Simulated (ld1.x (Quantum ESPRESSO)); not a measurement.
## How hard is this thorium TM potential?

ld1.x (Quantum ESPRESSO) 7.5 input, shortened:

```
&input
   title='Th', zed=90., rel=0, dft='PBESOL', iswitch=3,
   config='[Rn] 5f0 6d1 7s0 7p0'
 /
 &inputp
   pseudotype=2, tm=.true., lloc=0,
   nlcc=.true., new_core_ps=.true., rcore=0.95
 /
4
7P  2  1   0.00   0.00  5.14  5.14  0.0
6D  3  2   1.00   0.00  3.56  3.56  0.0
5F  4  3   0.00   0.00  2.44  2.44  0.0
7S  1  0   0.00   0.00  4.68  4.68  0.0
 &test
   configts(1)='5f0 6d1 7s0 7p0'
 /
```

The pseudo-atom Hamiltonian at the reference potential is diagonalised in spherical Bessel functions j_l(qr) that vanish at 20 bohr, with q² up to the cutoff. All-electron valence levels (Ry): 7p -1.1505, 6d -1.7765, 5f -2.3609, 7s -1.4257.

Question: How do the lowest levels (Ry) of each channel move with the cutoff, and are there ghosts?

Answer:

```
cutoff (Ry)     p #1     d #1     f #1     s #1  Σ f·Δε (mRy)
          8  -1.1504  -1.7674  -0.6539  -1.4255           9.1
         10  -1.1505  -1.7753  -0.6551  -1.4256           1.1
         12  -1.1505  -1.7764  -0.6581  -1.4257           0.1
         15  -1.1505  -1.7764  -0.6677  -1.4257           0.1
         18  -1.1505  -1.7765  -0.6867  -1.4257           0.0
        400  -1.1505  -1.7765  -2.3609  -1.4257           0.0
```

Result: no extra level below or beside the all-electron valence levels (p, d, f, s tested); 10 mRy is reached at 8 Ry and 1 mRy at 12 Ry.

The cutoffs count occupied waves only; the empty 5f level needs 50 Ry at the loose tolerance. Its largest configuration-test error is -1917 meV.

Cost: the calculation behind this needed 2.1 s on one thread (processor not recorded).
